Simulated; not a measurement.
A set of 12 reactions (substitution), with CCSD(T)/CBS values in kJ/mol:

```json
{"reaction": "`CC#[C][GeH3]` + H–F → `FC#[C][GeH3]` + CH₄", "ΔE": "117.4"}
{"reaction": "`BCCBC` + H–F → `CBCF` + `BC`", "ΔE": "46.4"}
{"reaction": "`C/[C]([AlH2])=C\\F` + `CC(O)(F)F` → `COC(C)(F)F` + `F/C=[CH]/[AlH2]`", "ΔE": "59.5"}
{"reaction": "`C[SiH2][GeH2][OH]` + `N=C(N)O` → `CNC(=N)O` + `[OH][GeH2][SiH3]`", "ΔE": "65.4"}
{"reaction": "`C[SiH2][AlH][O][SiH3]` + `[NH2][SnH2][OH]` → `C[O][SnH2][NH2]` + `[SiH3][O][AlH][SiH3]`", "ΔE": "89.2"}
{"reaction": "`[CH3][Al]([OH])[OH]` + `[OH][SnH3]` → `C[O][SnH3]` + `[OH][AlH][OH]`", "ΔE": "104.2"}
{"reaction": "`C=[C](F)[SnH2][CH3]` + `[NH2][SnH3]` → `C=C(F)[NH][SnH3]` + `[CH3][SnH3]`", "ΔE": "-1.7"}
{"reaction": "`FC(F)[SiH2][SiH3]` + `C[SiH2]O` → `C[SiH2]OC(F)F` + `[SiH3][SiH3]`", "ΔE": "-12.5"}
{"reaction": "`N=C(Cl)C=S` + `O[SiH](F)[SiH3]` → `F[SiH]([SiH3])OC=S` + `N=CCl`", "ΔE": "32.1"}
{"reaction": "`C[O][Ge]([CH3])([OH])[Cl]` + `CC(O)(O)F` → `COC(C)(O)F` + `[CH3][Ge]([OH])([OH])[Cl]`", "ΔE": "-1.3"}
{"reaction": "`CB(Cl)[SeH]` + `OC(O)[SeH]` → `COC(O)[SeH]` + `ClB[SeH]`", "ΔE": "91.9"}
{"reaction": "`C=CC1CC1` + `B[NH][GeH3]` → `B[N]([GeH3])C=C` + `C1CC1`", "ΔE": "18.8"}
```

Calculated with an electronic-structure code (gas phase, PBE0-D4/def2-TZVP geometries, no zero-point term in ΔE). CCSD(T)/CBS adds triple-zeta CCSD(T) − MP2 to the extrapolated MP2 energy (def2 sets, frozen cores). This one scheme is used for every species. Double bonds are as drawn, so ΔE can hold a change between cis and trans. DFT in def2-TZVPP. B3LYP here is the variant with VWN-RPA as its local correlation; programs differ in this. def2 core potentials past Kr. For Ge, Se, Sn outer-core shells are correlated without core-valence functions, which leaves a few kJ/mol of doubt a bond. Scalar relativity is left out up to krypton. Each species was taken in one conformer, which may not be the lowest.

(1) Give the mean, mean absolute and largest difference (level minus CCSD(T)/CBS, kJ/mol) for: PBE-D4, r2SCAN-D4, PBE0-D4, ωB97X-V, B2PLYP, PBE0, B3LYP, HF/def2-TZVPP, MP2/def2-TZVPP, SCS-MP2/def2-TZVPP, CCSD/def2-TZVPP, CCSD(T)/def2-TZVPP, SCS-MP2/def2-QZVPP, CCSD/CBS(def2). (Best estimate.)

The largest T1 diagnostic in the set is 0.016, for `F[SiH]([SiH3])OC=S` (customary mark 0.02).

CCSD(T)/CBS is a level of theory with its own doubt, and the functionals carry their triple-zeta basis error, so these figures describe this set and don't rank the functionals.

Results:

(1) The program gave:
```
             level   mean  mean absolute  largest
            PBE-D4   -4.9            6.4    -20.0
         r2SCAN-D4   -5.5            7.0    -19.4
           PBE0-D4   -4.2            5.6    -19.0
           ωB97X-V   -8.1            8.3    -18.7
            B2PLYP   -5.5            6.0    -18.6
              PBE0   -4.9            6.3    -19.0
             B3LYP   -8.6            9.5    -31.5
     HF/def2-TZVPP  -13.8           15.6    -37.8
    MP2/def2-TZVPP    1.7            3.5      7.5
SCS-MP2/def2-TZVPP   -2.7            3.1     -5.9
   CCSD/def2-TZVPP   -4.0            4.4     -8.1
CCSD(T)/def2-TZVPP   -3.2            3.2     -7.1
SCS-MP2/def2-QZVPP   -0.8            1.4     -2.6
    CCSD/CBS(def2)   -0.8            1.2     -4.0
```

Wall-clock times of runs on species here (2 to 15 atoms): PBE-D4/def2-TZVPP single point (47 runs), 0.2 to 9.5 s each on 2 to 4 threads, plus one NVIDIA H100 GPU for 3 of the runs; r2SCAN-D4/def2-TZVPP single point (47 runs), 0.5 to 18 s each on 2 to 4 threads, plus one NVIDIA H100 GPU for 3 of the runs; wB97X-V/def2-TZVPP single point (47 runs), 0.4 to 20 s each on 2 to 4 threads, plus one NVIDIA H100 GPU for 3 of the runs; MP2/def2-QZVPP single point (40 runs), 2.9 to 60 s each on 2 to 4 threads, plus one NVIDIA H100 GPU for 3 of the runs; PBE0-D4/def2-TZVP relaxation (47 runs), 0.76 s to 7.6 min each on 2 to 4 threads, plus one NVIDIA H100 GPU for 3 of the runs; PBE0-D4/def2-TZVP vibrational analysis (33 runs), 1.2 s to 5.6 min each on 2 to 4 threads. They ran on various AMD EPYC, Arm Neoverse and Intel Xeon processors (where recorded). Some hosts and some GPUs were shared with other jobs. The program was a development build.
